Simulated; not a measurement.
Isoelectronic series with 15 electrons, all held in the configuration [Ne] 3s2 3p3, which need not be the ground one along the series. Method: scalar-relativistic Kohn-Sham, BLYP, spin-polarised, spherical densities, finite nucleus; open shells are filled with parallel spins first (spin-orbit coupling, left out, can overturn this in heavy ions); Fermi nuclear charge, rms radius of each element as measured or else 0.836 A^(1/3) + 0.57 fm; computed with a radial shooting solver on a logarithmic mesh with Libxc functionals. Total energies (hartree) and mean radii <r> (bohr):

ion,E (hartree),3p up,3s down,3s up,2p down
P,-342.13386,2.331,1.911,1.884,0.4855
Ca5+,-672.47379,1.114,1.075,1.066,0.3263
Mn10+,-1119.72910,0.7568,0.7571,0.7528,0.2453
Zn15+,-1685.34687,0.5758,0.5853,0.5828,0.1963
Br20+,-2371.41829,0.4650,0.4768,0.4751,0.1634
Zr25+,-3180.58169,0.3899,0.4016,0.4004,0.1397
Rh30+,-4116.04089,0.3354,0.3462,0.3454,0.1219
Cs40+,-6381.9193,0.2614,0.2698,0.2693,0.09669
Nd45+,-7722.2654,0.2350,0.2421,0.2417,0.08745
Tb50+,-9208.9940,0.2132,0.2190,0.2187,0.07970
Yb55+,-10849.5233,0.1949,0.1994,0.1992,0.07309
Re60+,-12652.8470,0.1793,0.1825,0.1823,0.06740
Hg65+,-14629.4105,0.1657,0.1677,0.1676,0.06243
At70+,-16791.9217,0.1539,0.1546,0.1545,0.05804
Th75+,-19155.0661,0.1435,0.1429,0.1428,0.05415
Am80+,-21738.1856,0.1342,0.1323,0.1322,0.05066
Fm85+,-24565.2500,0.1258,0.1226,0.1226,0.04751
Db90+,-27663.7737,0.1183,0.1137,0.1137,0.04465
Ds95+,-31070.6524,0.1114,0.1054,0.1054,0.04204
Mc100+,-34834.6388,0.1052,0.09757,0.09757,0.03964

Estimate the row of Sn35+.

Answer. E (hartree) -5181.63711; 3p up 0.2940; 3s down 0.3037; 3s up 0.3030; 2p down 0.1079.

Run times: 21 timed runs behind this took 0.07 to 0.12 s of wall time each (median 0.08 s), on one thread (processor not recorded).
